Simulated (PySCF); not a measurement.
PySCF input file for Si(OH)2 (H2O2Si), SMILES O[Si]O (connectivity only; charge and spin as stated), neutral, multiplicity 1, CAM-B3LYP/def2-TZVPD. Geometry: B3LYP-D3(BJ)/def2-TZVP. The values are those of a single conformer.

```python
import numpy as np
from pyscf import gto, scf, dft, lo
from pyscf.data import radii
from pyscf.prop.polarizability import rks as pol

mol = gto.M(
    atom='''
    Si    0.62157288    0.00594807    0.00000000
    O    -0.37539376    1.31828880    0.00000000
    H    -1.33024299    1.16968199    0.00000000
    O    -0.52190254   -1.21050343    0.00000000
    H    -0.19340690   -2.11523785    0.00000000
    ''',
    basis='def2-TZVPD',
    charge=0,
    spin=0,
    symmetry=True,
    max_memory=1600,
    verbose=4,
)
mf = dft.RKS(mol, xc='cam-b3lyp').density_fit(auxbasis='def2-universal-jkfit')
mf.grids.level = 3
mf.conv_tol = 1e-10
mf.max_cycle = 100
mf.kernel()
mf.analyze()

# [left out here: the lines that compute and print the populations, bond orders and multipoles]
```

It prints:

```
PySCF version 2.14.0

[INPUT] verbose = 4
[INPUT] num. atoms = 5
[INPUT] num. electrons = 32
[INPUT] charge = 0
[INPUT] spin (= nelec alpha-beta = 2S) = 0
[INPUT] symmetry True subgroup None
[INPUT] Mole.unit = angstrom
[INPUT] Symbol           X                Y                Z      unit          X                Y                Z       unit  Magmom
[INPUT]  1 Si     0.621572880000   0.005948070000   0.000000000000 AA    1.174602509657   0.011240223270   0.000000000000 Bohr   0.0
[INPUT]  2 O     -0.375393760000   1.318288800000   0.000000000000 AA   -0.709391395271   2.491204785082   0.000000000000 Bohr   0.0
[INPUT]  3 H     -1.330242990000   1.169681990000   0.000000000000 AA   -2.513794930223   2.210378613936   0.000000000000 Bohr   0.0
[INPUT]  4 O     -0.521902540000  -1.210503430000   0.000000000000 AA   -0.986252864315  -2.287519955547   0.000000000000 Bohr   0.0
[INPUT]  5 H     -0.193406900000  -2.115237850000   0.000000000000 AA   -0.365486071601  -3.997220224814   0.000000000000 Bohr   0.0

nuclear repulsion = 103.199067494963
point group symmetry = Cs
symmetry origin: [1.77161815e-09 4.72431537e-09 0.00000000e+00]
symmetry axis x: [1.00000000e+00 2.06281861e-09 0.00000000e+00]
symmetry axis y: [-2.06281861e-09  1.00000000e+00  0.00000000e+00]
symmetry axis z: [0. 0. 1.]
num. orbitals of irrep A' = 97
num. orbitals of irrep A" = 44
number of shells = 53
number of NR pGTOs = 201
number of NR cGTOs = 141
basis = def2-TZVPD
ecp = {}


[settings echo left out]
init E= -441.33192255332
HOMO (A') = -0.283059538722796  LUMO (A") = -0.065179459226437  gap/eV = 5.92882
cycle= 1 E= -441.079568958729  delta_E= 0.252  |g|= 0.999  |ddm|=  1.6
HOMO (A") = -0.238069979832256  LUMO (A") = 0.00773986469862731  gap/eV = 6.68883
cycle= 2 E= -440.891491496131  delta_E= 0.188  |g|= 1.45  |ddm|= 1.27
HOMO (A') = -0.314056636436533  LUMO (A") = -0.00935562656308431  gap/eV = 8.29134
cycle= 3 E= -441.255271897208  delta_E= -0.364  |g|= 0.0461  |ddm|= 0.721
[...]
MO #45 (A' #33), energy= 0.39851632963863 occ= 0
MO #46 (A" #13), energy= 0.419881404629594 occ= 0
MO #47 (A' #34), energy= 0.437633127429183 occ= 0
MO #48 (A' #35), energy= 0.454285108592692 occ= 0
MO #49 (A' #36), energy= 0.479729469753189 occ= 0
MO #50 (A" #14), energy= 0.498863434014395 occ= 0
MO #51 (A' #37), energy= 0.538555553231028 occ= 0
MO #52 (A" #15), energy= 0.548097367545464 occ= 0
MO #53 (A' #38), energy= 0.569637027637081 occ= 0
MO #54 (A' #39), energy= 0.606579490915571 occ= 0
MO #55 (A" #16), energy= 0.611515519247969 occ= 0
MO #56 (A" #17), energy= 0.620557380215616 occ= 0
MO #57 (A' #40), energy= 0.642217216749017 occ= 0
MO #58 (A' #41), energy= 0.685510928773728 occ= 0
MO #59 (A' #42), energy= 0.695626944336262 occ= 0
MO #60 (A' #43), energy= 0.711787149401034 occ= 0
MO #61 (A" #18), energy= 0.769373026994181 occ= 0
MO #62 (A" #19), energy= 0.801572728353921 occ= 0
MO #63 (A' #44), energy= 0.807216128670922 occ= 0
MO #64 (A' #45), energy= 0.812566532482615 occ= 0
MO #65 (A' #46), energy= 0.867944530527765 occ= 0
MO #66 (A' #47), energy= 0.917281203958559 occ= 0
MO #67 (A' #48), energy= 0.983892679976861 occ= 0
MO #68 (A' #49), energy= 1.02796033593303 occ= 0
MO #69 (A' #50), energy= 1.07928381001156 occ= 0
MO #70 (A" #20), energy= 1.08508603791566 occ= 0
MO #71 (A" #21), energy= 1.10278451173574 occ= 0
MO #72 (A' #51), energy= 1.10918451048506 occ= 0
MO #73 (A' #52), energy= 1.14605498667378 occ= 0
MO #74 (A' #53), energy= 1.17436973478458 occ= 0
MO #75 (A" #22), energy= 1.22640962029082 occ= 0
MO #76 (A' #54), energy= 1.23028669088557 occ= 0
MO #77 (A" #23), energy= 1.25147303475995 occ= 0
MO #78 (A' #55), energy= 1.26805097942422 occ= 0
MO #79 (A' #56), energy= 1.30901416156282 occ= 0
MO #80 (A" #24), energy= 1.39341507286018 occ= 0
MO #81 (A" #25), energy= 1.51293016001577 occ= 0
MO #82 (A' #57), energy= 1.53275689463265 occ= 0
MO #83 (A' #58), energy= 1.5934468593271 occ= 0
MO #84 (A" #26), energy= 1.65039676926429 occ= 0
MO #85 (A' #59), energy= 1.65905750746209 occ= 0
MO #86 (A" #27), energy= 1.67273791498303 occ= 0
MO #87 (A' #60), energy= 1.7515637474703 occ= 0
MO #88 (A' #61), energy= 1.7964989680594 occ= 0
MO #89 (A' #62), energy= 1.85807796587358 occ= 0
MO #90 (A' #63), energy= 1.94275604397853 occ= 0
MO #91 (A' #64), energy= 1.97223623421906 occ= 0
MO #92 (A" #28), energy= 1.98919251682157 occ= 0
MO #93 (A" #29), energy= 2.06071500334118 occ= 0
MO #94 (A' #65), energy= 2.16797905777089 occ= 0
MO #95 (A" #30), energy= 2.21874673603773 occ= 0
MO #96 (A" #31), energy= 2.26392228845071 occ= 0
MO #97 (A' #66), energy= 2.30288379212993 occ= 0
MO #98 (A' #67), energy= 2.45622591240651 occ= 0
MO #99 (A' #68), energy= 2.53549767788407 occ= 0
MO #100 (A' #69), energy= 2.65403559280352 occ= 0
MO #101 (A' #70), energy= 2.74030599940474 occ= 0
MO #102 (A" #32), energy= 2.84186994727414 occ= 0
MO #103 (A" #33), energy= 2.86357501682131 occ= 0
MO #104 (A' #71), energy= 2.86417625293945 occ= 0
MO #105 (A' #72), energy= 2.95495815427958 occ= 0
MO #106 (A' #73), energy= 3.09978570972018 occ= 0
MO #107 (A' #74), energy= 3.12685699311168 occ= 0
MO #108 (A' #75), energy= 3.51603738286368 occ= 0
MO #109 (A' #76), energy= 3.5730759346287 occ= 0
MO #110 (A' #77), energy= 3.94550053913763 occ= 0
MO #111 (A' #78), energy= 3.98597795496948 occ= 0
MO #112 (A" #34), energy= 5.16620497488841 occ= 0
MO #113 (A" #35), energy= 5.23704257061341 occ= 0
MO #114 (A' #79), energy= 5.23975673946774 occ= 0
MO #115 (A' #80), energy= 5.25145380874367 occ= 0
MO #116 (A" #36), energy= 5.28863125303763 occ= 0
MO #117 (A' #81), energy= 5.2904040468611 occ= 0
MO #118 (A' #82), energy= 5.3177853344727 occ= 0
MO #119 (A" #37), energy= 5.34068569925911 occ= 0
MO #120 (A" #38), energy= 5.48192258892154 occ= 0
MO #121 (A" #39), energy= 5.48941397906438 occ= 0
MO #122 (A' #83), energy= 5.51760979621106 occ= 0
MO #123 (A' #84), energy= 5.56680578355977 occ= 0
MO #124 (A" #40), energy= 6.20272672223135 occ= 0
MO #125 (A' #85), energy= 6.26516495813317 occ= 0
MO #126 (A' #86), energy= 6.29406854723302 occ= 0
MO #127 (A" #41), energy= 6.49066997576479 occ= 0
MO #128 (A" #42), energy= 6.52582772027488 occ= 0
MO #129 (A' #87), energy= 6.54883310403451 occ= 0
MO #130 (A' #88), energy= 6.57736295839471 occ= 0
MO #131 (A" #43), energy= 6.62718546994745 occ= 0
MO #132 (A" #44), energy= 6.6358157403576 occ= 0
MO #133 (A' #89), energy= 6.68346252073627 occ= 0
MO #134 (A' #90), energy= 6.73667080525726 occ= 0
MO #135 (A' #91), energy= 6.89868586294779 occ= 0
MO #136 (A' #92), energy= 7.04992682452299 occ= 0
MO #137 (A' #93), energy= 7.13448706860214 occ= 0
MO #138 (A' #94), energy= 7.16305389779684 occ= 0
MO #139 (A' #95), energy= 11.3870372112966 occ= 0
MO #140 (A' #96), energy= 43.7655878336244 occ= 0
MO #141 (A' #97), energy= 43.7897761863078 occ= 0
 ** Mulliken pop on meta-lowdin orthogonal AOs  **
 ** Mulliken pop  **
pop of  0 Si 1s           1.99999
pop of  0 Si 2s           1.99964
pop of  0 Si 3s           1.60787
pop of  0 Si 4s           0.01336
pop of  0 Si 5s           0.00111
pop of  0 Si 6s           0.00035
pop of  0 Si 2px          1.99985
pop of  0 Si 2py          1.99983
pop of  0 Si 2pz          1.99979
pop of  0 Si 3px          0.83491
pop of  0 Si 3py          0.37185
pop of  0 Si 3pz          0.30850
pop of  0 Si 4px          0.00364
pop of  0 Si 4py          0.00840
pop of  0 Si 4pz          0.00222
pop of  0 Si 5px          0.00149
pop of  0 Si 5py          0.00297
pop of  0 Si 5pz          0.00015
pop of  0 Si 6px          0.00020
pop of  0 Si 6py          0.00022
pop of  0 Si 6pz          0.00002
pop of  0 Si 3dxy         0.00972
pop of  0 Si 3dyz         0.01648
pop of  0 Si 3dz^2        0.01176
pop of  0 Si 3dxz         0.00897
pop of  0 Si 3dx2-y2      0.00917
pop of  0 Si 4dxy         0.00210
pop of  0 Si 4dyz         0.00025
pop of  0 Si 4dz^2        0.00020
pop of  0 Si 4dxz         0.00015
pop of  0 Si 4dx2-y2      0.00185
pop of  0 Si 5dxy         0.00213
pop of  0 Si 5dyz         0.00032
pop of  0 Si 5dz^2        0.00060
pop of  0 Si 5dxz         0.00013
pop of  0 Si 5dx2-y2      0.00036
pop of  0 Si 4f-3         0.00073
pop of  0 Si 4f-2         0.00069
pop of  0 Si 4f-1         0.00018
pop of  0 Si 4f+0         0.00054
pop of  0 Si 4f+1         0.00023
pop of  0 Si 4f+2         0.00007
pop of  0 Si 4f+3         0.00035
pop of  1 O 1s            1.99995
pop of  1 O 2s            1.62983
pop of  1 O 3s            0.00191
pop of  1 O 4s            0.00296
pop of  1 O 5s            0.00256
pop of  1 O 6s            0.00068
pop of  1 O 2px           1.43208
pop of  1 O 2py           1.80563
pop of  1 O 2pz           1.81366
pop of  1 O 3px           0.00313
pop of  1 O 3py           0.00337
pop of  1 O 3pz           0.00361
pop of  1 O 4px           0.00082
pop of  1 O 4py           0.00186
pop of  1 O 4pz           0.00088
pop of  1 O 5px           0.00023
pop of  1 O 5py           0.00067
pop of  1 O 5pz           0.00126
pop of  1 O 3dxy          0.00380
pop of  1 O 3dyz          0.00274
pop of  1 O 3dz^2         0.00277
pop of  1 O 3dxz          0.00010
pop of  1 O 3dx2-y2       0.00302
pop of  1 O 4dxy          0.00061
pop of  1 O 4dyz          0.00046
pop of  1 O 4dz^2         0.00067
pop of  1 O 4dxz          0.00018
pop of  1 O 4dx2-y2       0.00049
pop of  1 O 5dxy          0.00016
pop of  1 O 5dyz          0.00010
pop of  1 O 5dz^2         0.00035
pop of  1 O 5dxz          0.00027
pop of  1 O 5dx2-y2       0.00050
pop of  1 O 4f-3          0.00014
pop of  1 O 4f-2          0.00005
pop of  1 O 4f-1          0.00013
pop of  1 O 4f+0          0.00015
pop of  1 O 4f+1          0.00029
pop of  1 O 4f+2          0.00003
pop of  1 O 4f+3          0.00048
pop of  2 H 1s            0.64054
pop of  2 H 2s            0.00691
pop of  2 H 3s            0.00557
pop of  2 H 2px           0.00111
pop of  2 H 2py           0.00201
pop of  2 H 2pz           0.00224
pop of  2 H 3px           0.00028
pop of  2 H 3py           0.00120
pop of  2 H 3pz           0.00009
pop of  3 O 1s            1.99995
pop of  3 O 2s            1.64255
pop of  3 O 3s            0.00348
pop of  3 O 4s            0.00288
pop of  3 O 5s            0.00222
pop of  3 O 6s            0.00065
pop of  3 O 2px           1.80175
pop of  3 O 2py           1.43243
pop of  3 O 2pz           1.82206
pop of  3 O 3px           0.00343
pop of  3 O 3py           0.00282
pop of  3 O 3pz           0.00399
pop of  3 O 4px           0.00188
pop of  3 O 4py           0.00066
pop of  3 O 4pz           0.00078
pop of  3 O 5px           0.00125
pop of  3 O 5py           0.00063
pop of  3 O 5pz           0.00130
pop of  3 O 3dxy          0.00439
pop of  3 O 3dyz          0.00007
pop of  3 O 3dz^2         0.00312
pop of  3 O 3dxz          0.00292
pop of  3 O 3dx2-y2       0.00230
pop of  3 O 4dxy          0.00036
pop of  3 O 4dyz          0.00011
pop of  3 O 4dz^2         0.00103
pop of  3 O 4dxz          0.00076
pop of  3 O 4dx2-y2       0.00057
pop of  3 O 5dxy          0.00042
pop of  3 O 5dyz          0.00037
pop of  3 O 5dz^2         0.00060
pop of  3 O 5dxz          0.00016
pop of  3 O 5dx2-y2       0.00048
pop of  3 O 4f-3          0.00021
pop of  3 O 4f-2          0.00002
pop of  3 O 4f-1          0.00028
pop of  3 O 4f+0          0.00015
pop of  3 O 4f+1          0.00014
pop of  3 O 4f+2          0.00004
pop of  3 O 4f+3          0.00035
pop of  4 H 1s            0.63061
pop of  4 H 2s            0.00703
pop of  4 H 3s            0.00555
pop of  4 H 2px           0.00211
pop of  4 H 2py           0.00100
pop of  4 H 2pz           0.00285
pop of  4 H 3px           0.00065
pop of  4 H 3py           0.00046
pop of  4 H 3pz           0.00034
 [note: PySCF takes these on meta-Lowdin orbitals]
 ** Mulliken atomic charges  **
charge of    0Si =      0.77664
charge of    1O =     -0.72256
charge of    2H =      0.34007
charge of    3O =     -0.74355
charge of    4H =      0.34941
Dipole moment(X, Y, Z, Debye): -0.54954, -1.67464,  0.00000
Mulliken charges [ 0.2066 -0.3678  0.309  -0.4576  0.3097] spin [0. 0. 0. 0. 0.]
lowdin charges [ 0.5679 -0.3074  0.0367 -0.3113  0.0141] spin [0. 0. 0. 0. 0.]
meta_lowdin charges [ 0.7766 -0.7226  0.3401 -0.7436  0.3494] spin [0. 0. 0. 0. 0.]
IAO charges [ 0.845  -0.7755  0.3574 -0.7965  0.3697] spin [0. 0. 0. 0. 0.]
bond order Si1-O2: Mayer 0.930, Wiberg (Lowdin) 2.021
bond order Si1-H3: Mayer 0.072, Wiberg (Lowdin) 0.193
bond order O2-H3: Mayer 0.869, Wiberg (Lowdin) 1.219
bond order Si1-O4: Mayer 1.047, Wiberg (Lowdin) 1.956
bond order O2-O4: Mayer -0.007, Wiberg (Lowdin) 0.405
bond order Si1-H5: Mayer -0.006, Wiberg (Lowdin) 0.215
bond order O4-H5: Mayer 0.905, Wiberg (Lowdin) 1.255
dipole / D [-0.5495 -1.6746  0.    ] traceless quadrupole (Buckingham) / D A [[-1.5353 -3.6519  0.    ]
 [-3.6519  1.7048  0.    ]
 [ 0.      0.     -0.1696]]
ESP charges [ 0.1907 -0.4965  0.4239 -0.5077  0.3896]
Isotropic polarizability 39.5579808637
Polarizability anisotropy 6.4643414416
```

The run converged.

Cost: very roughly 17 core-seconds.
